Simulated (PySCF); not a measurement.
Vertical excitations of a molecule C5H6O2 from TDA-PBE/def2-SVPD (PySCF), as energy in eV (oscillator strength): 5.55 (0.034), 5.82 (0.002), 6.06 (0.000), 6.17 (0.007), 6.32 (0.000), 6.54 (0.045), 6.60 (0.002), 6.72 (0.029), 6.79 (0.016), 6.81 (0.000). Lowest triplet (TDA): 5.22 eV. Geometry optimised at PBE0-D3(BJ)/def2-SVP. One conformer was computed; it need not be the lowest.

Identify the compound among the candidates.
A) C=C1OC=CCO1
B) O=CC1CC(=O)C1
C) C#CCCC(=O)O
D) C#CCC1OCO1

D, C#CCC1OCO1
